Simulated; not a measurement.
Reactions of CH7BOSi, SMILES `CB(O)[SiH3]`.

Program: an electronic-structure code. Geometries: PBE0-D4/def2-TZVP. ΔE: electronic, gas phase. CBS: MP2 limit from def2 TZ/QZ plus the TZ coupled-cluster correction, frozen cores. This one scheme is used for every species. Functionals use def2-TZVPP. Elements past krypton have def2 core potentials. For Br, Ga, In outer-core shells are correlated without core-valence functions, which leaves a few kJ/mol of doubt a bond. Scalar relativity is left out up to krypton. One conformer a species, not always the lowest.

```
                                                              reaction  PBE-D4 (kcal/mol)  HF/CBS(def2) (kcal/mol)  CCSD(T)/CBS(def2) (kcal/mol)
   `CB(O)[SiH3]` + `[CH3][AlH][CH3]` → `C[CH2][AlH][CH3]` + `OB[SiH3]`               17.5                     15.2                          16.7
                           `CB(O)[SiH3]` + `OBS` → `[SiH3]OBS` + `CBO`              -19.7                    -32.5                         -25.8
     `CB(O)[SiH3]` + `O[SiH2][SiH3]` → `CB(O)[SiH2][SiH3]` + `O[SiH3]`               -3.1                     -2.9                          -3.6
                       `CB(O)[SiH3]` + `N=C=O` → `O=C=N[SiH3]` + `CBO`              -20.9                    -34.2                         -26.3
         `CB(O)[SiH3]` + `CO[SiH](C)O` → `C[SiH](O)O[SiH3]` + `CB(C)O`              -48.9                    -59.6                         -55.7
             `CB(O)[SiH3]` + `OC(O)(S)S` → `OC([SiH3])(S)S` + `CB(O)O`              -38.0                    -41.8                         -42.4
          `CB(O)[SiH3]` + `[OH][GaH][F]` → `[F][GaH][O][SiH3]` + `CBO`              -24.2                    -38.9                         -30.5
                                 `CB(O)[SiH3]` + H₂O → `CB(O)O` + SiH₄              -31.7                    -41.3                         -34.3
`CB(O)[SiH3]` + `[NH2][InH][Br]` → `OB[SiH3]` + `[CH3][In]([NH2])[Br]`                6.6                      5.7                           4.3
     `CB(O)[SiH3]` + `[CH3][AlH][Cl]` → `[SiH3][CH2][AlH][Cl]` + `CBO`               -5.0                     -9.9                          -8.1
```

Largest T1 diagnostic: 0.018, for `N=C=O`.

Wall-clock times of runs on species here (3 to 14 atoms): PBE-D4/def2-TZVPP single point (26 runs), 0.25 to 15 s each on 2 to 4 threads, plus one NVIDIA H100 GPU for 2 of the runs; PBE0-D4/def2-TZVPP single point (26 runs), 0.2 to 13 s each on 2 to 4 threads, plus one NVIDIA H100 GPU for 2 of the runs; CCSD(T)/def2-TZVPP single point (26 runs), 0.3 s to 7.2 min each on 2 to 4 threads, plus one NVIDIA H100 GPU for 5 of the runs; PBE0-D4/def2-TZVP vibrational analysis (23 runs), 0.8 s to 5.2 min each on 2 to 4 threads, plus one NVIDIA H100 GPU for one of the runs. They ran on various AMD EPYC, Arm Neoverse and Intel Xeon processors (where recorded). Some hosts and some GPUs were shared, and the program was a development build.
